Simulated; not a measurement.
mer-TiCl3(THF)3 (C12H24Cl3O3Ti). Charge 0, multiplicity 2. Geometry r2SCAN-D4/def2-SVP.

```xyz
43

C    -1.271   -1.170    1.791
C    -0.807   -2.092    2.910
C     0.537   -1.474    3.302
C     1.104   -1.105    1.944
C     1.150    2.579    1.284
C     2.514    3.190    1.547
C     3.060    3.354    0.126
C     2.613    2.065   -0.542
C    -0.903   -1.942   -2.595
C    -2.155   -2.364   -3.342
C    -3.024   -1.114   -3.217
C    -2.779   -0.709   -1.777
Cl    1.806   -1.054   -1.150
Cl   -1.757    1.671    0.299
Cl   -0.096    1.495   -2.747
O    -0.049   -0.670    1.188
O     1.366    1.719    0.132
O    -1.380   -1.057   -1.531
Ti   -0.012    0.399   -0.720
H    -1.853   -1.675    1.005
H    -1.843   -0.298    2.146
H    -1.530   -2.136    3.738
H    -0.655   -3.117    2.534
H     0.382   -0.571    3.918
H     1.192   -2.162    3.859
H     1.833   -0.281    1.948
H     1.562   -1.963    1.423
H     0.745    1.955    2.094
H     0.387    3.326    1.014
H     2.445    4.136    2.104
H     3.149    2.496    2.125
H     2.591    4.225   -0.362
H     4.151    3.486    0.086
H     2.390    2.150   -1.616
H     3.311    1.226   -0.388
H    -0.337   -2.755   -2.120
H    -0.218   -1.355   -3.228
H    -1.934   -2.646   -4.383
H    -2.640   -3.225   -2.849
H    -2.652   -0.322   -3.889
H    -4.090   -1.286   -3.428
H    -2.900    0.361   -1.566
H    -3.399   -1.289   -1.068
```

Single mean-field runs in def2-SVP, def2-TZVP are fitted with def2-universal-jkfit.

Task: Estimate the α-spin orbital energies around the gap (eV) with PBE-D4/def2-SVP, PBE-D4/def2-TZVP, revPBE-D4/def2-TZVP, r2SCAN-D4/def2-TZVP, PBE0-D4/def2-SVP.

Result: 
```
orbital  PBE-D4/def2-SVP  PBE-D4/def2-TZVP  revPBE-D4/def2-TZVP  r2SCAN-D4/def2-TZVP  PBE0-D4/def2-SVP
 HOMO−5            -6.11             -6.35                -6.27                -6.68             -7.58
 HOMO−4            -6.09             -6.30                -6.23                -6.63             -7.51
 HOMO−3            -5.81             -6.08                -6.00                -6.40             -7.22
 HOMO−2            -5.79             -6.04                -5.97                -6.36             -7.16
 HOMO−1            -5.48             -5.75                -5.68                -6.06             -6.81
   HOMO            -2.81             -2.98                -2.94                -3.52             -5.22
   LUMO            -2.31             -2.49                -2.40                -2.46             -1.29
 LUMO+1            -2.18             -2.37                -2.29                -2.35             -1.20
 LUMO+2            -0.64             -0.89                -0.82                -0.87              0.27
 LUMO+3            -0.38             -0.61                -0.53                -0.34              0.70
 LUMO+4             0.00             -0.33                -0.20                 0.24              0.81
 LUMO+5             0.59              0.13                 0.23                 0.76              1.44
 β HOMO            -5.49             -5.76                -5.69                -6.07             -6.83
 β LUMO            -1.83             -2.03                -1.92                -1.86             -0.76
```

Wall-clock times with 43 atoms in the input: PBE-D4/def2-SVP single point, 7 s; PBE0-D4/def2-SVP single point, 7.5 s; PBE-D4/def2-TZVP single point, 9.5 s; revPBE-D4/def2-TZVP single point, 12 s; r2SCAN-D4/def2-TZVP single point, 13 s. They ran on one NVIDIA H100 GPU, with 2 threads of AMD EPYC 7R13. Launch command: `dft run in.yaml --threads 2 --pin off --events-out ev --progress --plain --max-ram 22528MiB --backend cuda --devices 0, --max-vram 18GiB`. This isn't a like-for-like benchmark. The hosts and some GPUs were shared with other jobs. The program was a development build.
